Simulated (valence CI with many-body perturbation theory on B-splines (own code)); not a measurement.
# E1 transitions of Ra LXXXII

Level of theory: configuration interaction combined with many-body perturbation theory (CI+MBPT): five valence electrons over a frozen Dirac-Fock core [He], a basis of 11 s, 11 p, 10 d, 8 f, 5 g, 2 h functions for each j, with the one-electron correlation potential Σ1, the two-electron term Σ2, the three-electron term Σ3, Breit, model QED; selected CI, second order for the rest, scaled by the run's own slope (own B-spline code, finite nucleus).

The last digits are not significant, and no measured levels were compared; by estimate large intervals hold to a few tenths of a per cent, small ones and those within an open d or f shell to about a per cent. Among the levels kept, up to 8500 cm⁻¹ of a level comes from second order outside the variational space, and about a tenth of that is noise between levels of different J, which matters for small intervals.

Lines 1 to 50 of 600 in falling wavelength, among levels below 20931 eV, chosen from the strongest by gf and those to the six lowest levels. Wavelengths and rates use the calculated energies. Electric multipoles are in the length gauge, E1 and E2 with the static RPA response of the core. Weak lines are less certain than strong ones. Lines between different terms over intervals too small for the method are left out, as are lines whose strength nearly cancels. The highest levels of a list are the least certain.

Levels are named by their leading jj configuration (3d3/2^4 stands for four electrons in 3d with j = 3/2), which in mixed levels can hold well under half, so a name can repeat and another be missing. Letters in brackets count levels of one name in rising energy.

```csv
λ vac (Å),Upper,Lower,A (s⁻¹),S (a.u.)
845.1,(2s^2 2p1/2^2 5g9/2) J=9/2,(2s^2 2p1/2^2 5f7/2) J=7/2,1.11e+08,3.31e-01
510.8,(2s^2 2p1/2^2 5g7/2) J=7/2,(2s^2 2p1/2^2 5f5/2) J=5/2,4.85e+08,2.55e-01
368.7,(2s^2 2p1/2^2 5f7/2) J=7/2,(2s^2 2p1/2^2 5d5/2) J=5/2,2.29e+09,4.53e-01
195.8,(2s^2 2p1/2^2 5f5/2) J=5/2,(2s^2 2p1/2^2 5d3/2) J=3/2,1.42e+10,3.16e-01
188.7,(2s^2 2p1/2^2 4f7/2) J=7/2,(2s^2 2p1/2^2 4d5/2) J=5/2,4.78e+09,1.27e-01
169.6,(2s^2 2p1/2^2 5d5/2) J=5/2,(2s^2 2p1/2^2 5p3/2) J=3/2,2.81e+10,4.06e-01
101.3,(2s^2 2p1/2^2 4f5/2) J=5/2,(2s^2 2p1/2^2 4d3/2) J=3/2,2.87e+10,8.82e-02
85.89,(2s^2 2p1/2^2 4d5/2) J=5/2,(2s^2 2p1/2^2 4p3/2) J=3/2,7.87e+10,1.48e-01
62.04,(2s 2p1/2 2p3/2^2 3p1/2) J=5/2 [b],(2s 2p1/2 2p3/2^2 3s) J=7/2,3.35e+10,2.37e-02
56.79,(2s^2 2p1/2^2 5d3/2) J=3/2,(2s^2 2p1/2^2 5p1/2) J=1/2,5.99e+11,2.17e-01
54.77,(2s^2 2p1/2^2 5p3/2) J=3/2,(2s^2 2p1/2^2 5s) J=1/2,7.19e+11,2.33e-01
37.17,(2s^2 2p3/2^2 3d5/2) J=5/2 [a],(2s^2 2p3/2^2 3p3/2) J=3/2 [a],1.09e+11,1.66e-02
37.13,(2s 2p1/2 2p3/2^2 3d5/2) J=5/2 [f],(2s 2p1/2 2p3/2^2 3p3/2) J=3/2 [f],1.48e+11,2.24e-02
37.05,(2s 2p1/2 2p3/2^2 3d5/2) J=7/2 [b],(2s 2p1/2 2p3/2^2 3p3/2) J=5/2 [b],1.22e+11,2.45e-02
36.67,(2s 2p1/2^2 2p3/2 3d5/2) J=9/2,(2s 2p1/2^2 2p3/2 3p3/2) J=7/2,2.40e+11,5.85e-02
36.57,(2s 2p1/2 2p3/2^2 3d5/2) J=11/2,(2s 2p1/2 2p3/2^2 3p3/2) J=9/2,2.41e+11,6.98e-02
36.44,(2s 2p1/2^2 2p3/2 3d5/2) J=7/2 [a],(2s 2p1/2^2 2p3/2 3p3/2) J=5/2 [a],2.01e+11,3.85e-02
36.44,(2s 2p1/2 2p3/2^2 3d5/2) J=7/2 [e],(2s 2p1/2 2p3/2^2 3p3/2) J=5/2 [e],2.06e+11,3.94e-02
36.39,(2s 2p1/2^2 2p3/2 3d5/2) J=3/2 [b],(2s 2p1/2^2 2p3/2 3p3/2) J=1/2 [b],1.74e+11,1.66e-02
36.11,(2s 2p1/2^2 2p3/2 3d5/2) J=5/2 [b],(2s 2p1/2^2 2p3/2 3p3/2) J=3/2 [b],2.10e+11,2.93e-02
36.08,(2s 2p1/2 2p3/2^2 3d5/2) J=9/2 [b],(2s 2p1/2 2p3/2^2 3p3/2) J=7/2 [b],1.98e+11,4.60e-02
36.08,(2s^2 2p1/2 2p3/2 3d5/2) J=7/2 [b],(2s^2 2p1/2 2p3/2 3p3/2) J=5/2 [b],1.78e+11,3.31e-02
36.07,(2s^2 2p1/2 2p3/2 3d5/2) J=5/2 [b],(2s^2 2p1/2 2p3/2 3p3/2) J=3/2 [b],1.23e+11,1.71e-02
35.96,(2s^2 2p3/2^2 3d5/2) J=9/2,(2s^2 2p3/2^2 3p3/2) J=7/2,1.37e+11,3.14e-02
35.94,(2s 2p1/2 2p3/2^2 3d5/2) J=9/2 [a],(2s 2p1/2 2p3/2^2 3p3/2) J=7/2 [a],2.35e+11,5.39e-02
35.92,(2s^2 2p1/2 2p3/2 3d5/2) J=7/2 [a],(2s^2 2p1/2 2p3/2 3p3/2) J=5/2 [a],2.02e+11,3.70e-02
35.92,(2s 2p1/2 2p3/2^2 3d5/2) J=5/2 [d],(2s 2p1/2 2p3/2^2 3p3/2) J=3/2 [d],1.64e+11,2.25e-02
35.79,(2s 2p1/2 2p3/2^2 3d5/2) J=7/2 [a],(2s 2p1/2 2p3/2^2 3p3/2) J=5/2 [a],1.91e+11,3.46e-02
35.71,(2s 2p1/2^2 2p3/2 3d5/2) J=7/2 [b],(2s 2p1/2^2 2p3/2 3p3/2) J=5/2 [b],2.56e+11,4.61e-02
35.69,(2s 2p1/2 2p3/2^2 3d5/2) J=7/2 [c],(2s 2p1/2 2p3/2^2 3p3/2) J=5/2 [c],2.20e+11,3.96e-02
35.62,(2s 2p1/2 2p3/2^2 3d5/2) J=7/2 [d],(2s 2p1/2 2p3/2^2 3p3/2) J=5/2 [d],1.98e+11,3.54e-02
35.60,(2s^2 2p3/2^2 3d5/2) J=7/2,(2s^2 2p3/2^2 3p3/2) J=5/2,1.38e+11,2.45e-02
35.58,(2s^2 2p3/2^2 3d5/2) J=5/2 [b],(2s^2 2p3/2^2 3p3/2) J=3/2 [b],1.99e+11,2.66e-02
35.54,(2s^2 2p1/2^2 3d5/2) J=5/2,(2s^2 2p1/2^2 3p3/2) J=3/2,2.56e+11,3.40e-02
35.43,(2s 2p1/2 2p3/2^2 3d5/2) J=5/2 [b],(2s 2p1/2 2p3/2^2 3p3/2) J=5/2 [b],1.26e+11,1.66e-02
35.35,(2s 2p1/2 2p3/2^2 3d5/2) J=5/2 [c],(2s 2p1/2 2p3/2^2 3p3/2) J=3/2 [c],2.50e+11,3.27e-02
35.35,(2s^2 2p1/2 2p3/2 3d5/2) J=9/2,(2s^2 2p1/2 2p3/2 3p3/2) J=7/2,2.57e+11,5.61e-02
35.23,(2s 2p1/2 2p3/2^2 3d5/2) J=9/2 [c],(2s 2p1/2 2p3/2^2 3p3/2) J=7/2 [c],2.65e+11,5.71e-02
34.99,(2s 2p1/2 2p3/2^2 3d5/2) J=3/2 [d],(2s 2p1/2 2p3/2^2 3p3/2) J=1/2 [c],1.80e+11,1.52e-02
34.97,(2s 2p1/2 2p3/2^2 3d5/2) J=5/2 [e],(2s 2p1/2 2p3/2^2 3p3/2) J=3/2 [e],1.91e+11,2.42e-02
34.74,(2s 2p1/2^2 2p3/2 3d5/2) J=5/2 [a],(2s 2p1/2^2 2p3/2 3p3/2) J=3/2 [a],1.63e+11,2.02e-02
34.34,(2s^2 2p1/2 2p3/2 3d5/2) J=5/2 [a],(2s^2 2p1/2 2p3/2 3p3/2) J=3/2 [a],1.83e+11,2.19e-02
33.04,(2s 2p1/2 2p3/2^2 3p3/2) J=9/2,(2s^2 2p3/2^2 3p3/2) J=7/2,1.70e+11,3.02e-02
33.03,(2s 2p1/2 2p3/2^2 3p3/2) J=7/2 [b],(2s^2 2p3/2^2 3p3/2) J=5/2,9.18e+10,1.31e-02
32.38,(2s 2p1/2 2p3/2^2 3d5/2) J=7/2 [b],(2s 2p1/2 2p3/2^2 3p3/2) J=7/2 [b],1.10e+11,1.47e-02
31.54,(2s 2p1/2 2p3/2^2 3d5/2) J=5/2 [a],(2s 2p1/2 2p3/2^2 3p3/2) J=5/2 [a],1.34e+11,1.25e-02
31.08,(2s^2 2p3/2^2 3d5/2) J=5/2 [a],(2s^2 2p3/2^2 3p3/2) J=5/2,1.47e+11,1.31e-02
28.42,(2s^2 2p1/2^2 4d3/2) J=3/2,(2s^2 2p1/2^2 4p1/2) J=1/2,1.73e+12,7.85e-02
28.17,(2s 2p1/2^2 2p3/2^2) J=5/2,(2s^2 2p1/2 2p3/2^2) J=5/2,3.27e+10,2.16e-03
27.57,(2s^2 2p1/2^2 4p3/2) J=3/2,(2s^2 2p1/2^2 4s) J=1/2,2.20e+12,9.12e-02
```

Timing: the run behind this took 2.6 min (wall time) on one thread of Intel Xeon Platinum 8488C (Sapphire Rapids). The host was shared, so the time is rough.
